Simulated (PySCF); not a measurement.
Ga(F)(NH2)2 (FGaH4N2), SMILES [NH2][Ga]([NH2])[F]. Atoms are numbered in the order given.

```xyz
8

Ga     0.0000     0.0000    -0.0134
F      0.0000     0.0000     1.7439
N     -1.6205    -0.0497    -0.8008
H     -1.7616     0.1705    -1.7781
H     -2.4593     0.1070    -0.2560
N      1.6205     0.0497    -0.8008
H      1.7616    -0.1705    -1.7781
H      2.4593    -0.1070    -0.2560
```

The structure is a stationary point at PBE0-D3(BJ)/def2-SVP. The structure was generated by enumeration; whether it is a known compound was not checked. The values are those of a single conformer.

These are PBE/def2-TZVP in PySCF values and carry that method's errors.

ESP charges are fitted to the potential on shells at 1.4 to 2.0 van der Waals radii. Atomic charges (e):

```tsv
atom	meta-Löwdin	IAO	ESP fit	Löwdin	Mulliken
Ga1	0.86	1.05	1.09	0.05	[?]
F2	-0.49	-0.52	-0.42	-0.11	[?]
N3	-0.67	-0.81	-1.16	-0.29	[?]
H4	0.24	0.27	0.42	0.16	[?]
H5	0.24	0.28	0.41	0.16	[?]
N6	-0.67	-0.81	-1.16	-0.29	[?]
H7	0.24	0.27	0.42	0.16	[?]
H8	0.24	0.28	0.41	0.16	[?]
```

### Question
Some entries are withheld; supply them. (An estimate is asked for; the answer gives what the named calculation found.)

### Answer

- Ga1, Mulliken: 0.56
- F2, Mulliken: -0.36
- N3, Mulliken: -0.57
- H4, Mulliken: 0.23
- H5, Mulliken: 0.24
- N6, Mulliken: -0.57
- H7, Mulliken: 0.23
- H8, Mulliken: 0.24
